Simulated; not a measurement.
Kinetic energies: the exact non-interacting value of the Kohn-Sham orbitals and orbital-free approximations, as 100 (|E| - |E exact|)/|E exact|, negative where the magnitude is too small. Species: No+ [Rn] 5f14 7s1; Rf2+ [Rn] 5f14 7s2; Lr2+ [Rn] 5f14 7s1; O4+ [He] 2s2; Rh35+ [Ne]. Method: non-relativistic Kohn-Sham, PBE, spin-polarised, spherical densities, point nucleus; computed with a radial shooting solver on a logarithmic mesh with Libxc functionals. Every spin shell is full or empty, so the densities are truly spherical. Functionals are evaluated on that one density, not self-consistently.

| functional | No+ | Rf2+ | Lr2+ | O4+ | Rh35+ |
|---|---|---|---|---|---|
| exact (hartree) | 32788.4 | 34334.7 | 33556.3 | 68.2089 | 3670.17 |
| Thomas-Fermi | -4.26 | -4.23 | -4.24 | -10.68 | -6.08 |
| von Weizsacker | -67.39 | -67.60 | -67.50 | -10.66 | -43.82 |
| TF + vW | +28.35 | +28.17 | +28.26 | +78.66 | +50.10 |
| TF + vW/9 | -0.63 | -0.63 | -0.63 | -0.75 | +0.16 |
| TF + vW/5 | +2.27 | +2.25 | +2.26 | +7.19 | +5.16 |
| LC94 | +0.04 | +0.04 | +0.04 | -0.72 | +0.80 |
| APBEK | +0.06 | +0.06 | +0.06 | -0.69 | +0.87 |
| revAPBEK | +0.18 | +0.18 | +0.18 | +0.08 | +1.18 |
| Perdew 92 | -0.63 | -0.62 | -0.62 | -0.73 | +0.17 |
| Thakkar | -0.84 | -0.84 | -0.84 | -0.53 | +0.45 |
| Pearson | -0.76 | -0.75 | -0.76 | -4.82 | -0.77 |
| LKT | +14.53 | +14.43 | +14.48 | +50.60 | +28.91 |
| PG1 | +11.30 | +11.22 | +11.26 | +43.38 | +23.66 |
| DePristo-Kress | -0.19 | -0.19 | -0.19 | -2.04 | +0.84 |
| Ernzerhof | -0.45 | -0.45 | -0.45 | +1.20 | +0.97 |

Timing: 5 timed runs behind this needed 0.06 to 0.28 s of wall time each (median 0.27 s), on one thread (processor not recorded).
